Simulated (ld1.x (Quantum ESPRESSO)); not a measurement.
## cobalt (Co): RRKJ pseudisation with LDA (PZ), fully relativistic reference atom.

Co (Z = 27), norm-conserving RRKJ (Kleinman–Bylander form), made with ld1.x (Quantum ESPRESSO) 7.5 (LDA (PZ), fully relativistic). Core [Ne] 3s2, reference 3p6 3d7 4s0 4p0 (charge +2). Waves: 4s (bound, empty): rc 1.65 bohr; 3p (bound): rc 1.15 bohr; 3d (bound): rc 1.35 bohr. Local part: the d channel. Core correction: none.

Open shells are filled in proportion to 2j + 1 (rel_dist='average').

All-electron outer shells of the reference configuration (LDA (PZ), scalar-relativistic, ld1.x):

```json
{"shell": "3s", "level (eV)": "-121.03", "outermost node (bohr)": "0.31", "outermost maximum (bohr)": "0.67"}
{"shell": "3p", "level (eV)": "-84.69", "outermost node (bohr)": "0.28", "outermost maximum (bohr)": "0.68"}
{"shell": "3d", "level (eV)": "-27.39", "outermost node (bohr)": "–", "outermost maximum (bohr)": "0.66"}
{"shell": "4s", "level (eV)": "-21.11", "outermost node (bohr)": "0.95", "outermost maximum (bohr)": "2.07"}
{"shell": "4p", "level (eV)": "-14.70", "outermost node (bohr)": "1.03", "outermost maximum (bohr)": "2.47"}
```

Q: Is a potential produced?

A: No. ld1.x (Quantum ESPRESSO) 7.5 stopped with "compute_chi: n is too large": the Bessel-function wave could not be built (negative determinant in compute_phi), and the routine for χ then failed on it.

Time and hardware: the calculation behind this lasted 0.12 s of wall time on one thread (processor not recorded).
